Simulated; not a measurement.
Results of a calculation; reference values are marked as such.
Problem. Spin polarisation of the 3d8 shell in Ni. Start: [Ar] 3d(up 4, down 4) 4s2; electrons of 3d are moved from spin down to spin up, other shells keep equal spins. Code: a radial shooting solver on a logarithmic mesh with Libxc functionals. Model: scalar-relativistic Kohn-Sham, BLYP, spin-polarised, spherical densities, point nucleus. Estimate the energy gained and the exchange splitting at a moment of 2 Bohr magnetons.

Solution. At moment 2 the spin-polarisation energy is -0.971 eV and the 3d exchange splitting 1.936 eV, that is 0.968 eV per Bohr magneton; E = -I m^2/4 would give I = 0.971 eV.

Two timed runs behind this needed 0.24 s of wall time each, on one thread (processor not recorded).
